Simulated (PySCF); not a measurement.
Isomers of C4H5FO3Si.

All values: PBE0/pcSseg-1 (PySCF) at GFN2-xTB geometries, gas phase, one conformer each.

Question: Rank by HOMO–LUMO gap, lowest first.
A. `[O:1]=[CH:2]/[CH:3]=[C:4](/[F:5])[SiH2:6][O:7][CH:8]=[O:9]` with O1–C2–C3–C4 -5°, C3–C4–Si6–O7 -65°, C4–Si6–O7–C8 10°, Si6–O7–C8–O9 -8°
B. `[O:1]=[CH:2][O:3][C@@H:4]1[CH:5]=[C:6]([F:7])[SiH2:8][O:9]1` with O1–C2–O3–C4 4°, C2–O3–C4–C5 -143°
C. `[O:1]=[C:2]1[O:3][CH2:4][O:5][CH:6]=[C:7]1[SiH2:8][F:9]` with C6–C7–Si8–F9 12°, O1–C2–O3–C4 168°, C2–O3–C4–O5 47°, O3–C4–O5–C6 -46°, C4–O5–C6–C7 17°

Answer: A (5.53 eV), C (6.31 eV), B (7.33 eV).

Question: Rank by the highest Hirshfeld charge on any atom, highest value first.
A. `[O:1]=[C:2]1[O:3][CH2:4][O:5][CH:6]=[C:7]1[SiH2:8][F:9]` with C6–C7–Si8–F9 12°, O1–C2–O3–C4 168°, C2–O3–C4–O5 47°, O3–C4–O5–C6 -46°, C4–O5–C6–C7 17°
B. `[O:1]=[CH:2]/[CH:3]=[C:4](/[F:5])[SiH2:6][O:7][CH:8]=[O:9]` with O1–C2–C3–C4 -5°, C3–C4–Si6–O7 -65°, C4–Si6–O7–C8 10°, Si6–O7–C8–O9 -8°
C. `[O:1]=[CH:2][C:3]1=[C:4]([O:5][SiH2:6][OH:7])[C@@H:8]1[F:9]` with O1–C2–C3–C4 -9°, C3–C4–O5–Si6 2°, C4–O5–Si6–O7 11°, O5–Si6–O7–H -24°

Answer: C (+0.486 e), A (+0.424 e), B (+0.387 e).

Question: Rank by the lowest Hirshfeld charge on any atom, lowest value first.
A. `[O:1]=[CH:2][C:3]1=[C:4]([O:5][SiH2:6][OH:7])[C@@H:8]1[F:9]` with O1–C2–C3–C4 -9°, C3–C4–O5–Si6 2°, C4–O5–Si6–O7 11°, O5–Si6–O7–H -24°
B. `[O:1]=[CH:2][O:3][C@@H:4]1[CH:5]=[C:6]([F:7])[SiH2:8][O:9]1` with O1–C2–O3–C4 4°, C2–O3–C4–C5 -143°
C. `[O:1]=[CH:2]/[CH:3]=[C:4](/[F:5])[SiH2:6][O:7][CH:8]=[O:9]` with O1–C2–C3–C4 -5°, C3–C4–Si6–O7 -65°, C4–Si6–O7–C8 10°, Si6–O7–C8–O9 -8°

Answer: A (-0.316 e), C (-0.257 e), B (-0.245 e).

All values together:

```tsv
SMILES	μ (D)	HOMO (eV)	LUMO (eV)	lowest IAO charge (e)	highest IAO charge (e)	lowest Hirshfeld charge (e)	highest Hirshfeld charge (e)
O=CC1=C(O[SiH2]O)[C@@H]1F	1.29	-8.03	-2.41	-0.806 (O)	+1.223 (Si)	-0.316 (O)	+0.486 (Si)
O=C/C=C(/F)[SiH2]OC=O	1.31	-8.07	-2.54	-0.567 (O)	+0.974 (Si)	-0.257 (O)	+0.387 (Si)
O=CO[C@@H]1C=C(F)[SiH2]O1	1.84	-7.95	-0.62	-0.638 (O)	+0.999 (Si)	-0.245 (O)	+0.423 (Si)
O=C1OCOC=C1[SiH2]F	3.09	-8.02	-1.70	-0.550 (F)	+1.119 (Si)	-0.249 (O)	+0.424 (Si)
```

Conformers: `[O:1]=[CH:2][C:3]1=[C:4]([O:5][SiH2:6][OH:7])[C@@H:8]1[F:9]` with O1–C2–C3–C4 -9°, C3–C4–O5–Si6 2°, C4–O5–Si6–O7 11°, O5–Si6–O7–H -24°; `[O:1]=[CH:2]/[CH:3]=[C:4](/[F:5])[SiH2:6][O:7][CH:8]=[O:9]` with O1–C2–C3–C4 -5°, C3–C4–Si6–O7 -65°, C4–Si6–O7–C8 10°, Si6–O7–C8–O9 -8°; `[O:1]=[CH:2][O:3][C@@H:4]1[CH:5]=[C:6]([F:7])[SiH2:8][O:9]1` with O1–C2–O3–C4 4°, C2–O3–C4–C5 -143°; `[O:1]=[C:2]1[O:3][CH2:4][O:5][CH:6]=[C:7]1[SiH2:8][F:9]` with C6–C7–Si8–F9 12°, O1–C2–O3–C4 168°, C2–O3–C4–O5 47°, O3–C4–O5–C6 -46°, C4–O5–C6–C7 17°.

Cost: 4 timed runs behind this (PBE0/pcSseg-1 NMR shielding; inputs of 14 atoms) needed 42 to 53 s of wall time each, on one thread of Arm Neoverse N1 or Arm Neoverse V1. The hosts were shared with other jobs.
